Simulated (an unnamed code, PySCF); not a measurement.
H6SiSn (SMILES [SiH3][SnH3]), singlet, at a GFN2-xTB geometry (such geometries of metal compounds can be far from the true shape) (all electrons, no relativity), with bond 7-2 at 1.4 times its length. Base run: CASSCF(2,3)/STO-3G in PySCF.

The PySCF input:
```python
from pyscf import gto, scf, mcscf
import numpy

mol = gto.Mole()
mol.atom = '''
    Sn   -0.595468    0.059076   -0.013777
    Si    1.903863   -0.188882    0.044048
    H    -1.393052   -0.816994   -1.194039
    H    -1.173922    1.606782   -0.271960
    H    -1.410616   -0.395171    1.373974
    H     2.226651   -1.530824    0.504439
    H     2.665297    1.200582    1.324224
    H     2.422538    0.023145   -1.298704
'''
mol.basis = 'sto-3g'
mol.charge = 0
mol.spin = 0
mol.verbose = 4
mol.build()

mf = scf.RHF(mol)
mf.kernel()
mc = mcscf.CASSCF(mf, 3, 2)
mc.fix_spin_(ss=0.0)
mc.kernel()
occ = numpy.linalg.eigvalsh(mc.fcisolver.make_rdm1(mc.ci, mc.ncas, mc.nelecas))[::-1]
ss = mc.fcisolver.spin_square(mc.ci, mc.ncas, mc.nelecas)[0]
print('natural occupations', occ.round(4), ' <S^2>', round(ss, 4))
```

Programs used: unnamed code, PySCF; a row that names a program was run with it.

Each row names what was changed in the base input (with any setting that the change needs).

```
change                                            ΔE vs base (mEh)  natural occupations  <S^2> of the state
------------------------------------------------  ----------------  -------------------  ------------------
base                                                         0.000       1.88 0.12 0.00                0.00
orbitals = fixed (CASCI)                                    25.723       1.95 0.04 0.00                0.00
fix_spin_ = off                                              0.000       1.88 0.12 0.00                0.00
active space = 4 electrons, 3 orbitals                      -0.244       2.00 1.88 0.12                0.00
correction = SC-NEVPT2                                     -69.187       1.88 0.12 0.00                0.00
active space = 8 electrons, 8 orbitals                         [?]                  [?]                0.00
start = MP2 natural orbitals                                -0.003       1.88 0.12 0.00                0.00
code = unnamed                                                0.005                    -                   -
active space = 8 electrons, 9 orbitals                         [?]                  [?]                0.00
active space = 4 electrons, 6 orbitals                         [?]                  [?]                0.00
orbitals = fixed (CASCI); correction = SC-NEVPT2           -62.331       1.95 0.04 0.00                0.00
```

Task: Fill in the missing entries.

Result: 
- active space = 8 electrons, 8 orbitals, ΔE vs base (mEh): -40.537
- active space = 8 electrons, 8 orbitals, natural occupations: 1.98 1.98 1.97 1.88 0.12 0.03 0.03 0.02
- active space = 8 electrons, 9 orbitals, ΔE vs base (mEh): -41.987
- active space = 8 electrons, 9 orbitals, natural occupations: 1.98 1.97 1.97 1.88 0.12 0.03 0.03 0.02 0.00
- active space = 4 electrons, 6 orbitals, ΔE vs base (mEh): -10.368
- active space = 4 electrons, 6 orbitals, natural occupations: 1.98 1.88 0.12 0.02 0.00 0.00

Active orbitals are taken around the Fermi level unless the row says otherwise; CASSCF can end in different local minima, and two programs can end on different orbitals. State-averaged rows give the lowest state.
